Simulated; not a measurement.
Program: an electronic-structure code.

Input file:

```yaml
crystal:
  lattice:
    - [7.572337, 0.0, 0.0]
    - [0.0, 7.572337, 0.0]
    - [0.0, 0.0, 7.572337]
  atoms:
    - { symbol: O, position: [0.110611, 0.67858568, 0.5124511] }
    - { symbol: H, position: [0.10017935, 0.80855583, 0.51982081] }
    - { symbol: H, position: [0.17618172, 0.65782182, 0.40562666] }
    - { symbol: O, position: [0.23304234, 0.79529037, 0.1612093] }
    - { symbol: H, position: [0.34010638, 0.84175282, 0.11419084] }
    - { symbol: H, position: [0.19200179, 0.73710963, 0.05485256] }
    - { symbol: O, position: [0.75483556, 0.06118832, 0.87552966] }
    - { symbol: H, position: [0.69286164, 0.16854004, 0.89531421] }
    - { symbol: H, position: [0.65537179, 0.00640459, 0.80977842] }
    - { symbol: O, position: [0.57300053, 0.85878082, 0.66177043] }
    - { symbol: H, position: [0.62308534, 0.84585547, 0.54518857] }
    - { symbol: H, position: [0.49295074, 0.75932587, 0.68375216] }
    - { symbol: O, position: [1.00668678, 0.04167871, 0.6225971] }
    - { symbol: H, position: [0.95378221, 0.12157617, 0.54586619] }
    - { symbol: H, position: [0.91145036, 0.031867, 0.71484006] }
    - { symbol: O, position: [0.36560628, 0.2657373, 0.36122976] }
    - { symbol: H, position: [0.35688313, 0.25291479, 0.48814958] }
    - { symbol: H, position: [0.50035315, 0.26972364, 0.35199263] }
    - { symbol: O, position: [0.71612141, 0.37306387, 0.31363876] }
    - { symbol: H, position: [0.76221704, 0.48751276, 0.34714371] }
    - { symbol: H, position: [0.80484276, 0.28847634, 0.30397511] }
    - { symbol: O, position: [0.30064687, 0.6319346, 0.79566432] }
    - { symbol: H, position: [0.23615133, 0.63105591, 0.67642169] }
    - { symbol: H, position: [0.30503346, 0.51040688, 0.83724509] }
    - { symbol: O, position: [0.0347626, 0.14953713, 0.25361883] }
    - { symbol: H, position: [0.05968443, 0.02071883, 0.22720814] }
    - { symbol: H, position: [0.15032541, 0.18840432, 0.29004822] }
    - { symbol: O, position: [0.6847747, -0.09007226, 0.26393196] }
    - { symbol: H, position: [0.80885552, -0.08228132, 0.26452412] }
    - { symbol: H, position: [0.65169776, -0.01909993, 0.16098574] }
    - { symbol: F, position: [0.25902253, 0.22515037, 0.71762536] }
    - { symbol: H, position: [0.1574001, 0.1439414, 0.69907502] }
basis:
  ecutwfc: 500.0
kpoints:
  mp_grid: { grid: [1, 1, 1] }
hamiltonian:
  xc: r2scan
  dispersion: d3bj
scf:
  occupations: { method: fermi_dirac, width: 0.05 }
  lower_state_search: "off"
  max_iter: 73
md:
  timestep: 0.75
  n_steps: 25
  ensemble: nvt_nose_hoover
  temperature: 400.0
  initial_velocities: maxwell_boltzmann
  seed: 168888
  nose_hoover: { tau: 3.0, chain_length: 1 }
  masses: [{ species: O, mass: 0.0 }]
```

Launched with:

```bash
$ dft run input.yaml --threads 1 --pin off --max-ram 3072MiB --backend cpu --events-out ev --progress --plain --runs-dir out
```

Question: What happens when this is run?

Answer: The program refused the input.

```
Error: invalid value for `md.masses[].mass`: must be finite and > 0; got 0 u
```

Run time: the r2SCAN-D3(BJ) dynamics run behind this (32 atoms in its input) lasted 0.03 s of wall time on one thread of AMD EPYC 7B13 (Zen 3). The host was shared, and the program was a development build.
